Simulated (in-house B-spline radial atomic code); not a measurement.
**Rf VI (Rf5+): [Rn] 5f13**

Computed with a B-spline radial code for spherical atoms: Dirac-Kohn-Sham CAM-B3LYP, spherical fractional occupations, exact exchange averaged over the configuration, Fermi nucleus of rms radius 5.95324 fm.

Screening seen three ways: the hydrogenic charge with the same mean radius, Z_r = [3n² - l(l+1)]/(2<r>), the one with the same energy, Z_e = n√(-2ε), and Slater's rules. Values are occupation-weighted means over j. An effective charge above Z reflects the relativistic contraction of the inner shells.

| shell | electrons | ε (eV) | <r> (bohr) | Z_r | Z_e | Slater |
| --- | --- | --- | --- | --- | --- | --- |
| 1s | 2 | -157370 | 0.01125 | 133.37 | 107.55 | 103.70 |
| 2s | 2 | -30966 | 0.04625 | 129.73 | 95.41 | 99.85 |
| 2p | 6 | -25246 | 0.04463 | 112.02 | 86.15 | 99.85 |
| 3s | 2 | -8175.8 | 0.1214 | 111.22 | 73.54 | 92.75 |
| 3p | 6 | -6597.9 | 0.1273 | 98.21 | 66.06 | 92.75 |
| 3d | 10 | -5154.6 | 0.1187 | 88.45 | 58.39 | 82.85 |
| 4s | 2 | -2282.2 | 0.2612 | 91.87 | 51.81 | 76.25 |
| 4p | 6 | -1759.3 | 0.2842 | 80.93 | 45.49 | 76.25 |
| 4d | 10 | -1227.5 | 0.2969 | 70.72 | 37.99 | 64.85 |
| 4f | 14 | -753.7 | 0.2855 | 63.04 | 29.77 | 53.45 |
| 5s | 2 | -591.07 | 0.5264 | 71.24 | 32.96 | 46.35 |
| 5p | 6 | -417.97 | 0.5944 | 61.41 | 27.71 | 46.35 |
| 5d | 10 | -234.85 | 0.6885 | 50.11 | 20.77 | 32.85 |
| 6s | 2 | -138.36 | 1.129 | 47.82 | 19.13 | 15.20 |
| 6p | 6 | -93.851 | 1.374 | 38.57 | 15.76 | 15.20 |
| 5f | 13 | -79.069 | 0.9078 | 34.70 | 12.05 | 21.80 |

The least bound orbital is 5f7/2 at -77.71 eV, while the most diffuse is 6p3/2 (<r> = 1.449 bohr against 0.9179 bohr): energy order and size order differ.

Spin-orbit splittings of the orbital energies (j = l + 1/2 above j = l - 1/2 when positive): 2p 7194 eV, 3p 1712 eV, 3d 317.7 eV, 4p 474 eV, 4d 82.09 eV, 4f 23.28 eV, 5p 127.1 eV, 5d 18.73 eV, 6p 23.09 eV, 5f 3.177 eV.

For the 1s electron the small component carries 17.1 % of the norm, the zero-frequency Breit interaction raises the level by 794.5 eV, self-energy by 590.6 eV, and vacuum polarisation lowers it by 179.9 eV.

The run behind this took 21 s on one thread (processor not recorded).
